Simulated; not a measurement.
Q: These are the eigenvalues of the occupied orbitals of an atom or ion with whole-number occupations (hartree). All-electron calculation, scalar-relativistic Kohn-Sham, LB94 model potential, spin-polarised, spherical densities, finite nucleus; Fermi nuclear charge, rms radius of each element as measured or else 0.836 A^(1/3) + 0.57 fm. Program: a radial shooting solver on a logarithmic mesh with Libxc functionals.

| orbital | eigenvalue |
|---|---|
| 1s up | -4750.901 |
| 1s down | -4750.901 |
| 2s up | -909.6795 |
| 2s down | -909.6766 |
| 2p up | -745.8592 |
| 2p down | -745.8550 |
| 3s up | -238.3970 |
| 3s down | -238.3880 |
| 3p up | -193.3836 |
| 3p down | -193.3733 |
| 3d up | -156.7138 |
| 3d down | -156.7065 |
| 4s up | -67.48289 |
| 4s down | -67.46350 |
| 4p up | -52.84171 |
| 4p down | -52.82833 |
| 4d up | -38.91501 |
| 4d down | -38.90386 |
| 4f up | -24.48365 |
| 4f down | -24.46960 |
| 5s up | -20.58479 |
| 5s down | -20.57762 |
| 5p up | -15.86919 |
| 5p down | -15.85601 |
| 5d up | -11.12709 |
| 5d down | -11.11122 |
| 6s up | -8.17454 |
| 6s down | -8.14503 |
| 6p up | -6.71188 |
| 5f up | -6.61779 |

Which element is it, and in what charge state? The configuration may be excited. Open shells, if any, are filled with parallel spins first.

A: Z = 96, curium, charge +11: Cm11+ in [Hg] 5f3 6p2. The list shows which subshells hold electrons but not how many an open one holds; the 1s level, -4750.9 hartree, gives Z - s = 97.5 by -(Z - s)^2/2, which with screening and relativity narrows Z to a few neighbours, and the depths of the outer levels then fix element, charge and occupations together.

The calculation behind this took 0.31 s of wall time on one thread (processor not recorded).
